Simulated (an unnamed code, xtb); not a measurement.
One start relaxed at several levels (xtb for GFN2-xTB, else the unnamed code in def2-TZVP; correlated levels with the program's default frozen cores; the unnamed code runs restricted): Ga(O)H, start shape: bent 90.

```xyz
3

Ga    -0.2384    -0.5386    -0.5102
O      0.0757     1.1666    -0.4928
H      0.1627    -0.6280     1.0029
```
Charge 0, spin multiplicity 1.

Bonds are judged by distance (1.2 times the sum of covalent radii, 1.32 for bridging hydrogen, 1.5 where pieces are held stiffly; atoms across a flat four-ring of two O, N, S or halogen bridges, and doubly bridged s-block atoms, are not joined).

```csv
level,first stationary point,lowering from it (kcal/mol),final structure,point group,Ga–O bonds (Å),Ga–H bonds (Å),lowest mode (cm⁻¹),"rough cost (core-s, shared machine)"
GFN2-xTB,minimum,0.0,"same bonds, linear",C∞v,1.617,1.555,393,-
HF,minimum,0.0,"same bonds, linear",C∞v,1.627,1.528,538,10
CAM-B3LYP,minimum,0.0,"same bonds, linear",C∞v,1.634,1.515,516,20
MP2,minimum,0.0,"same bonds, linear",C∞v,1.652,1.517,494,40
CCSD(T),minimum,0.0,"same bonds, linear",C∞v,1.652,?,?,200
```

Question: Estimate the withheld CCSD(T) entries.

Answer: 
- CCSD(T), Ga–H bonds (Å): 1.527
- CCSD(T), lowest mode (cm⁻¹): 474

CCSD(T): The T1 diagnostic is 0.028, a warning sign for a single-reference method.
